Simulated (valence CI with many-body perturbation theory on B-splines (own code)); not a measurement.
**E1 transitions of Cf⁹²⁺**

Computed by configuration interaction combined with many-body perturbation theory (CI+MBPT): four valence electrons over a frozen Dirac-Fock core [He], radial functions for each j: 11 s, 11 p, 9 d, 7 f, 5 g, 2 h, 1 i, with the one-electron correlation potential Σ1 (screened to all orders), the two-electron term Σ2, the three-electron term Σ3, Breit, model QED; selected single and double excitations, second order for the rest (own B-spline code, finite nucleus).

No measured spectrum was set against this ion. As an estimate, large intervals hold to a few tenths of a per cent, small ones and those within an open d or f shell to about a per cent. Among the levels kept, up to 340 cm⁻¹ of a level comes from second order outside the variational space, and about a tenth of that is noise between levels of different J, which matters for small intervals.

Lines 51 to 100 of 174 in falling wavelength, among levels below 28570 eV, chosen from the strongest by gf and those to the six lowest levels. Wavelengths and rates use the calculated energies. Electric multipoles are in the length gauge, E1 and E2 with the static RPA response of the core. Weak lines are less certain than strong ones. Lines between different terms over intervals too small for the method are left out, as are lines whose strength nearly cancels. The highest levels of a list are the least certain.

Levels are named by their leading jj configuration (3d3/2^4 stands for four electrons in 3d with j = 3/2), which in mixed levels can hold well under half, so a name can repeat and another be missing. Letters in brackets count levels of one name in rising energy.

```csv
λ vac (nm),Upper,Lower,A (s⁻¹),S (a.u.)
0.2051,(2p1/2 2p3/2^3) J=1,(2s 2p1/2 2p3/2^2) J=1 [a],2.73e+14,3.49e-03
0.2049,(2p1/2 2p3/2^3) J=2,(2s 2p1/2 2p3/2^2) J=1 [b],7.15e+13,1.52e-03
0.2047,(2p1/2 2p3/2^3) J=2,(2s 2p1/2 2p3/2^2) J=2 [b],3.35e+14,7.09e-03
0.2046,(2p1/2^2 2p3/2 3s) J=1,(2s 2p1/2^2 3s) J=0,1.27e+14,1.62e-03
0.2046,(2p1/2 2p3/2^3) J=2,(2s 2p1/2 2p3/2^2) J=1 [a],5.11e+13,1.08e-03
0.2044,(2s 2p3/2^3) J=1,(2s^2 2p3/2^2) J=0,1.20e+14,1.51e-03
0.2042,(2p3/2^4) J=0,(2s 2p3/2^3) J=1,7.40e+14,3.11e-03
0.2038,(2s 2p1/2 2p3/2 3p1/2) J=1 [b],(2s^2 2p1/2 3p1/2) J=1,2.53e+14,3.17e-03
0.2038,(2s 2p1/2 2p3/2 3p1/2) J=2 [c],(2s^2 2p1/2 3p1/2) J=1,2.33e+14,4.86e-03
0.2038,(2s 2p1/2 2p3/2 3p1/2) J=0,(2s^2 2p1/2 3p1/2) J=1,2.58e+14,1.08e-03
0.2038,(2s 2p1/2 2p3/2 3s) J=1 [b],(2s^2 2p1/2 3s) J=1,1.86e+14,2.33e-03
0.2037,(2s 2p1/2 2p3/2 3p1/2) J=1 [c],(2s^2 2p1/2 3p1/2) J=0,2.46e+14,3.08e-03
0.2037,(2s 2p1/2 2p3/2 3s) J=0,(2s^2 2p1/2 3s) J=1,2.58e+14,1.07e-03
0.2037,(2p1/2^2 2p3/2 3p1/2) J=1,(2s 2p1/2^2 3p1/2) J=0,1.23e+14,1.54e-03
0.2036,(2p1/2^2 2p3/2 3p1/2) J=2,(2s 2p1/2^2 3p1/2) J=1,1.82e+14,3.79e-03
0.2033,(2s 2p1/2 2p3/2^2) J=0,(2s^2 2p1/2 2p3/2) J=1,1.90e+14,7.87e-04
0.2032,(2s 2p1/2 2p3/2 3s) J=2 [c],(2s^2 2p1/2 3s) J=1,2.27e+14,4.70e-03
0.2031,(2s 2p1/2^2 2p3/2) J=1,(2s^2 2p1/2^2) J=0,2.48e+14,3.07e-03
0.2031,(2s 2p1/2 2p3/2 3s) J=1 [c],(2s^2 2p1/2 3s) J=0,1.70e+14,2.11e-03
0.2030,(2p1/2^2 2p3/2 3s) J=2,(2s 2p1/2^2 3s) J=1,1.80e+14,3.71e-03
0.2027,(2s 2p1/2 2p3/2^2) J=1 [a],(2s^2 2p1/2 2p3/2) J=2,3.92e+13,4.84e-04
0.2027,(2s 2p1/2 2p3/2^2) J=2 [b],(2s^2 2p1/2 2p3/2) J=2,3.43e+14,7.05e-03
0.2024,(2s 2p1/2 2p3/2^2) J=1 [b],(2s^2 2p1/2 2p3/2) J=2,1.90e+14,2.33e-03
0.2023,(2p1/2^2 2p3/2^2) J=0,(2s 2p1/2^2 2p3/2) J=1,3.81e+14,1.56e-03
0.2022,(2s 2p1/2 2p3/2^2) J=1 [a],(2s^2 2p1/2 2p3/2) J=1,3.36e+14,4.12e-03
0.2022,(2s 2p1/2 2p3/2^2) J=2 [b],(2s^2 2p1/2 2p3/2) J=1,2.82e+13,5.75e-04
0.2019,(2s 2p1/2 2p3/2^2) J=1 [b],(2s^2 2p1/2 2p3/2) J=1,9.94e+12,1.21e-04
0.2012,(2p1/2^2 2p3/2^2) J=2,(2s 2p1/2^2 2p3/2) J=2,1.87e+14,3.76e-03
0.2012,(2s 2p3/2^3) J=1,(2s^2 2p3/2^2) J=2,3.23e+14,3.89e-03
0.1998,(2p1/2 2p3/2^3) J=2,(2s 2p1/2 2p3/2^2) J=3,9.24e+13,1.82e-03
0.1988,(2p1/2 2p3/2^3) J=1,(2s 2p1/2 2p3/2^2) J=2 [a],1.13e+14,1.31e-03
0.1742,(2s 2p1/2^2 4p1/2) J=1,(2s 2p1/2^2 3s) J=0,1.05e+14,8.25e-04
0.1728,(2s^2 2p1/2 4p1/2) J=1,(2s^2 2p1/2 3s) J=1,2.15e+14,1.64e-03
0.1727,(2s 2p1/2^2 4p1/2) J=0,(2s 2p1/2^2 3s) J=1,3.25e+14,8.26e-04
0.1727,(2s^2 2p1/2 4p1/2) J=1,(2s^2 2p1/2 3s) J=0,1.07e+14,8.16e-04
0.1727,(2s 2p1/2^2 4p1/2) J=1,(2s 2p1/2^2 3s) J=1,2.15e+14,1.64e-03
0.1722,(2s^2 2p1/2 4p1/2) J=0,(2s^2 2p1/2 3s) J=1,3.14e+14,7.92e-04
0.08125,(2s 2p1/2^2 3s) J=1,(2s 2p1/2^2 2p3/2) J=1,1.69e+14,1.34e-04
0.08114,(2s 2p1/2 2p3/2 3s) J=2 [b],(2s 2p1/2 2p3/2^2) J=1 [b],3.56e+14,4.70e-04
0.08091,(2s 2p1/2^2 3s) J=0,(2s 2p1/2^2 2p3/2) J=1,1.00e+15,2.61e-04
0.08083,(2p1/2^2 2p3/2 3s) J=2,(2p1/2^2 2p3/2^2) J=2,5.26e+14,6.85e-04
0.08076,(2p1/2^2 2p3/2 3s) J=1,(2p1/2^2 2p3/2^2) J=2,8.69e+14,6.78e-04
0.08064,(2s 2p1/2 2p3/2 3s) J=1 [b],(2s 2p1/2 2p3/2^2) J=2 [b],7.32e+14,5.69e-04
0.08055,(2s 2p1/2^2 3s) J=1,(2s 2p1/2^2 2p3/2) J=2,8.82e+14,6.83e-04
0.08055,(2s 2p1/2 2p3/2 3s) J=2 [c],(2s 2p1/2 2p3/2^2) J=2 [b],4.01e+14,5.18e-04
0.08055,(2s 2p1/2 2p3/2 3s) J=3,(2s 2p1/2 2p3/2^2) J=3,4.72e+14,8.52e-04
0.08052,(2s 2p1/2 2p3/2 3s) J=2 [a],(2s 2p1/2 2p3/2^2) J=2 [a],4.71e+14,6.06e-04
0.08046,(2s^2 2p1/2 3s) J=1,(2s^2 2p1/2 2p3/2) J=2,8.71e+14,6.72e-04
0.08040,(2s^2 2p1/2 3s) J=0,(2s^2 2p1/2 2p3/2) J=1,1.05e+15,2.70e-04
0.08038,(2s^2 2p1/2 3s) J=1,(2s^2 2p1/2 2p3/2) J=1,1.73e+14,1.33e-04
```

Run time: the run behind this took 3.3 min of wall time on one thread of Arm Neoverse V1. The host was shared, so the time is rough.
